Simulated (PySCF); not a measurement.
**Löwdin shares of the frontier orbitals**

Trimethoxymethane, C4H10O3.
Atom-mapped SMILES: `[CH3:1][O:2][CH:3]([O:4][CH3:5])[O:6][CH3:7]` (hydrogens: H8, H9, H10 on C1; H11 on C3; H12, H13, H14 on C5; H15, H16, H17 on C7)

Structure used (GFN2-xTB), in Å, numbered top down from 1:
```xyz
17
C4H10O3 angstrom
C     -1.7833   -1.4442   -0.2242
O     -0.9400   -0.9049    0.7724
C      0.0206   -0.0325    0.2924
O      0.8706   -0.7059   -0.5669
C      1.8649    0.1073   -1.1548
O      0.7458    0.4858    1.3506
C     -0.0234    1.2390    2.2650
H     -2.2936   -0.6427   -0.7722
H     -1.2167   -2.0591   -0.9265
H     -2.5117   -2.0537    0.3047
H     -0.4845    0.8115   -0.2645
H      2.5443    0.5038   -0.3975
H      1.4072    0.9390   -1.7041
H      2.4055   -0.5385   -1.8426
H     -0.7740    0.6139    2.7527
H      0.6813    1.6199    3.0003
H     -0.5201    2.0733    1.7546
```

Method: PySCF 2.14.0, density-fitted response routines, TDDFT B3LYP/def2-SVPD, vertical, gas phase, core orbitals frozen in the response.

Frontier orbitals with the atoms that hold most of them (Löwdin shares over 4%, at most four atoms; ? is withheld):

```json
{"orbital": "HOMO-3", "ε (eV)": "-9.35", "atoms": "O4 24%, O2 23%, O6 22%, C5 5%"}
{"orbital": "HOMO-2", "ε (eV)": "-7.90", "atoms": "O2 34%, O6 29%, C1 8%, C7 8%"}
{"orbital": "HOMO-1", "ε (eV)": "-7.89", "atoms": "O4 41%, O6 14%, C5 10%, O2 10%"}
{"orbital": "HOMO", "ε (eV)": "-7.61", "atoms": "?"}
{"orbital": "LUMO", "ε (eV)": "0.47", "atoms": "?"}
{"orbital": "LUMO+1", "ε (eV)": "0.94", "atoms": "C5 18%, C1 11%, H14 10%, H13 10%"}
{"orbital": "LUMO+2", "ε (eV)": "0.94", "atoms": "C7 19%, H16 11%, C1 10%, H17 9%"}
```

Q: Give the leading atoms of the LUMO.

A: C1 (bonded to O and 3 H) 12%; C7 (bonded to O and 3 H) 12%; C5 (bonded to O and 3 H) 12%; H11 (bonded to C) 10%. By element: carbon 36% or more, hydrogen 10% or more.

Q: Which atoms hold the HOMO, and with what shares?

A: O6 (bonded to 2 C) 21%; O4 (bonded to 2 C) 21%; O2 (bonded to 2 C) 20%; C3 (bonded to 3 O and H) 11%. By element: oxygen 63%, carbon 11% or more.

Within 0.005 eV of a neighbour in this list lie HOMO-2/HOMO-1 and LUMO+1/LUMO+2 (point group found: C3); within a degenerate set the shares of single atoms can hang on how the components are chosen.

Q: How does S1 compare with the orbital gap of 8.08 eV?

A: S1 is at 7.23 eV (f = 0.045), 0.85 eV below the gap, made of HOMO→LUMO (97%). 

Next come S2 at 7.44 eV (f 0.0009), HOMO-2/HOMO-1→LUMO (≥87%); S3 at 7.44 eV (f 0.0009), HOMO-2/HOMO-1→LUMO (≥87%); S4 at 7.78 eV (f 0.0010), HOMO→LUMO+1/LUMO+2 (≥86%); S5 at 7.78 eV (f 0.0011), HOMO→LUMO+1/LUMO+2 (≥85%).

Orbitals of the list HOMO-3 to LUMO+2 that lie within 0.01 eV of each other are written together with a slash and their weights summed (≥ marks a lower bound); for degenerate orbitals outside that list single weights are arbitrary.

Time: 35 s. Hardware: an x86-64 server with one thread, on a shared host.

One conformer stands for the species.
